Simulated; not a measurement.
`OB[SiH2][SiH2]F` + `OCF` → `FCO[SiH2]F` + `OB[SiH3]`  (cleavage of the Si–Si bond)

Gas-phase electronic energies from the program, PBE0-D4/def2-TZVP geometries. CBS: MP2 limit from def2 TZ/QZ plus the TZ coupled-cluster correction, frozen cores. DFT in def2-TZVPP. One conformer a species, not always the lowest.

`OB[SiH2][SiH2]F`:

Z-matrix (Å, degrees):
```
Si
B 1 2.047
Si 1 2.345 2 107.4
H 1 1.490 2 112.7 3 121.0
H 1 1.492 2 110.3 3 -118.7
O 2 1.344 1 122.5 3 12.6
H 2 1.200 1 121.2 3 -168.2
F 3 1.631 1 104.2 2 -17.6
H 3 1.486 1 113.8 2 97.7
H 3 1.485 1 116.4 2 -134.4
H 6 0.966 2 114.9 1 -1.3
```

`OCF`:

```xyz
6

O     0.977    0.081   -0.457
C    -0.289   -0.189   -0.011
F    -1.086    0.937   -0.067
H     1.429    0.636    0.185
H    -0.312   -0.529    1.031
H    -0.719   -0.935   -0.681
```

`FCO[SiH2]F`:

Cartesian coordinates in Å:
```
F -0.236 1.731 0.858
C -0.385 0.422 1.251
O 0.417 -0.401 0.495
Si 0.465 -0.516 -1.140
F -1.001 -0.822 -1.689
H -0.069 0.348 2.294
H -1.443 0.168 1.132
H 0.914 0.738 -1.776
H 1.337 -1.670 -1.424
```

`OB[SiH3]`:

Z-matrix (Å, degrees):
```
Si
B 1 2.027
H 1 1.492 2 109.6
H 1 1.488 2 113.7 3 -121.5
H 1 1.492 2 109.6 3 117.0
O 2 1.350 1 119.4 3 121.3
H 2 1.206 1 121.4 3 -58.6
H 6 0.962 2 113.7 1 -180.0
```

```csv
species,PBE energy (Eh)
`OB[SiH2][SiH2]F`,-782.18021
`OCF`,-214.83979
`FCO[SiH2]F`,-604.68672
`OB[SiH3]`,-392.36149
```

Task: Work out ΔE.

Result: ΔE = (-604.68672) + (-392.36149) − (-782.18021) − (-214.83979) = -0.02821 Eh = -74.1 kJ/mol. CCSD(T)/CBS gives -100.6 kJ/mol.

Largest T1 diagnostic among the species: 0.014.

From PBE to PBE0 (25 % exact exchange), in def2-TZVPP and without D4, ΔE moves by −9.3 kJ/mol. The D4 term adds +3.9 kJ/mol with B3LYP and +2.2 kJ/mol with PBE0; it sums over pairs of atoms, weighted by their polarisabilities, and B3LYP, whose exchange is more repulsive, gets the larger term.

B3LYP here is the variant with VWN-RPA as its local correlation; programs differ in this.

Wall-clock times of runs on species here (6 to 11 atoms): PBE0-D4/def2-TZVPP single point (4 runs), 0.9 to 2.7 s each; PBE0-D4/def2-TZVP relaxation (4 runs), 6.5 to 53 s each; PBE0-D4/def2-TZVP vibrational analysis (3 runs), 24 to 88 s each; CCSD(T)/def2-TZVPP single point (4 runs), 7.5 s to 2.1 min each. They ran on 2 to 4 threads of Arm Neoverse V1 or Arm Neoverse V2 (where recorded). Some hosts were shared, so the times are rough. The program was a development build.
